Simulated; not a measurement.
`[GeH3][NH][GeH3]` + `[AlH2][CH2][AlH2]` → `[AlH2][CH]([AlH2])[GeH3]` + `[NH2][GeH3]`  (formal exchange of groups at a Ge–N bond)

Program: an electronic-structure code. Geometries: PBE0-D4/def2-TZVP. ΔE: electronic, gas phase. CCSD(T)/CBS adds triple-zeta CCSD(T) − MP2 to the extrapolated MP2 energy (def2 sets, frozen cores). Functionals use def2-TZVPP. B3LYP here is the variant with VWN-RPA as its local correlation; programs differ in this. HSE06 is defined as in plane-wave codes. For Ge outer-core shells are correlated without core-valence functions, which leaves a few kJ/mol of doubt a bond. Scalar relativity is left out up to krypton.

```json
{"level": "LDA (SPW92)", "ΔE (kJ/mol)": "-1.3", "difference from CCSD(T)/CBS": "-0.7"}
{"level": "r2SCAN0-D4", "ΔE (kJ/mol)": "1.0", "difference from CCSD(T)/CBS": "1.6"}
{"level": "B2PLYP", "ΔE (kJ/mol)": "7.7", "difference from CCSD(T)/CBS": "8.3"}
{"level": "PBE-QIDH", "ΔE (kJ/mol)": "1.0", "difference from CCSD(T)/CBS": "1.6"}
{"level": "PBE", "ΔE (kJ/mol)": "1.1", "difference from CCSD(T)/CBS": "1.7"}
{"level": "BLYP", "ΔE (kJ/mol)": "11.0", "difference from CCSD(T)/CBS": "11.6"}
{"level": "r2SCAN", "ΔE (kJ/mol)": "1.9", "difference from CCSD(T)/CBS": "2.5"}
{"level": "B3LYP", "ΔE (kJ/mol)": "10.1", "difference from CCSD(T)/CBS": "10.7"}
{"level": "r2SCAN0", "ΔE (kJ/mol)": "1.7", "difference from CCSD(T)/CBS": "2.3"}
{"level": "HSE06", "ΔE (kJ/mol)": "1.0", "difference from CCSD(T)/CBS": "1.6"}
{"level": "BHLYP", "ΔE (kJ/mol)": "11.3", "difference from CCSD(T)/CBS": "11.9"}
{"level": "RPA@PBE/def2-TZVPP", "ΔE (kJ/mol)": "2.7", "difference from CCSD(T)/CBS": "3.3"}
{"level": "HF/def2-SVP", "ΔE (kJ/mol)": "18.4", "difference from CCSD(T)/CBS": "19.0"}
{"level": "CCSD(T)/def2-TZVPP", "ΔE (kJ/mol)": "2.0", "difference from CCSD(T)/CBS": "2.6"}
{"level": "HF/def2-QZVPP", "ΔE (kJ/mol)": "16.9", "difference from CCSD(T)/CBS": "17.5"}
{"level": "MP2/def2-QZVPP", "ΔE (kJ/mol)": "0.2", "difference from CCSD(T)/CBS": "0.8"}
{"level": "CCSD(T)/CBS", "ΔE (kJ/mol)": "-0.6", "difference from CCSD(T)/CBS": "0"}
```

Largest T1 diagnostic among the species: 0.011.

The D4 term adds −3.9 kJ/mol with B3LYP and −2.2 kJ/mol with PBE0; it sums over pairs of atoms, weighted by their polarisabilities, and B3LYP, whose exchange is more repulsive, gets the larger term. Leaving LDA and LC-ωPBE aside and taking each functional with its dispersion term where it has one, the values, not all of them listed here, spread over 10.3 kJ/mol, from PBE-D4 to CAM-B3LYP-D4.

CCSD(T)/CBS has its own doubt, a few kJ/mol and more with outer-core shells, so smaller differences from it don't rank the levels.

Wall-clock times of runs on species here (7 to 12 atoms): PBE-D4/def2-TZVPP single point (4 runs), 1.2 to 2.1 s each; PBE0-D4/def2-TZVPP single point (4 runs), 1.4 to 2.4 s each; CAM-B3LYP-D4/def2-TZVPP single point (4 runs), 1.6 to 2.8 s each; B3LYP-D4/def2-TZVPP single point (4 runs), 1.9 to 3.5 s each; MP2/def2-QZVPP single point (4 runs), 9 to 17 s each; PBE0-D4/def2-TZVP vibrational analysis (4 runs), 38 to 94 s each. They ran on 2 to 4 threads of AMD EPYC 9R45 or Arm Neoverse V2 (where recorded). Some hosts were shared with other jobs. The program was a development build.
